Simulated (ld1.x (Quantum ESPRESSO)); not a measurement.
Np: TM pseudisation with PBEsol, scalar-relativistic reference atom.

| Item | Value |
| --- | --- |
| Element | neptunium |
| Generator | ld1.x (Quantum ESPRESSO) 7.5 |
| Type | norm-conserving Troullier–Martins (Kleinman–Bylander form) |
| Functional | PBEsol |
| Relativity | scalar-relativistic |
| Frozen core | [Xe] 4f14 5d10 |
| Valence charge | 15 |
| Reference configuration | 5f4 6s2 6p6 6d1 7s2 7p0 |
| Partial waves | 6p (bound): rc 2.60 bohr; 6d (bound): rc 3.10 bohr; 5f (bound): rc 1.85 bohr; 6s (bound): rc 1.45 bohr |
| Local potential | the s channel |
| Core correction | a·sin(br)/r model core inside 1.72 bohr |

Occupied shells without a wave of their own: 7s. They enter only through the test configuration that unscreens the potential, and ld1.x also counts them in the model core charge.

Poles of the logarithmic derivatives, all-electron (AE) and pseudo (PS). s: poles at -3.7, 1.4 (AE) and -3.7, 1.4 (PS) Ry. p: poles at -1.7, 2.9 (AE) and -1.7, 2.6 (PS) Ry. d: poles at 0.5 (AE) and 0.5, 4.5 (PS) Ry. f: poles at -0.3, 3.0 (AE) and -0.3, 3.1 (PS) Ry. Test radius 3.36 bohr.

* Cutoffs needed: 90 Ry and 110 Ry (the cutoffs (Ry, on a coarse ladder) from which the occupation-weighted sum of valence levels, in a spherical-Bessel basis at the reference potential, stays within 10 and 1 mRy of its value at 400 Ry)
* Ghost test: no extra level below or beside the all-electron valence levels (p, d, f, s tested) (spherical-Bessel basis up to 400 Ry, 20 bohr box)
* Largest excitation error: -1308 meV (all-electron minus pseudo) for 5f4 6s2 6p6 6d0 7s0 7p0, out of 7 test configurations

ld1.x takes every shell without a wave as core, so the model core holds the 7s electrons as well and exchange and correlation see them twice. This cancels in the reference configuration, but the file is broken for other ones, and its errors say nothing about a proper core correction.

Time and hardware: the run behind this took 2.2 s of wall time on one thread (processor not recorded).
